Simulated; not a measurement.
Values are calculated unless marked as measured or tabulated.
All-electron atom: Ir3+ in [Xe] 4f14 5d6. Level of theory: scalar-relativistic Kohn-Sham, LDA (Slater exchange, Perdew-Wang correlation), spin-unpolarised, spherical densities, finite nucleus; Fermi nuclear charge, rms radius 5.4032 fm (a radial shooting solver on a logarithmic mesh with Libxc functionals).

X-ray form factor f0, the Fourier transform of the density (f0(0) = 74):

| sin(theta)/lambda (1/angstrom) | f0 (electrons) |
|---|---|
| 0.05 | 73.322 |
| 0.1 | 71.406 |
| 0.15 | 68.554 |
| 0.2 | 65.143 |
| 0.25 | 61.513 |
| 0.3 | 57.909 |
| 0.4 | 51.287 |
| 0.5 | 45.661 |
| 0.6 | 40.913 |
| 0.8 | 33.252 |
| 1 | 27.299 |
| 1.25 | 21.851 |
| 1.5 | 18.282 |
| 2 | 14.347 |

Time and hardware: the run behind this took 0.16 s of wall time on one thread (processor not recorded).
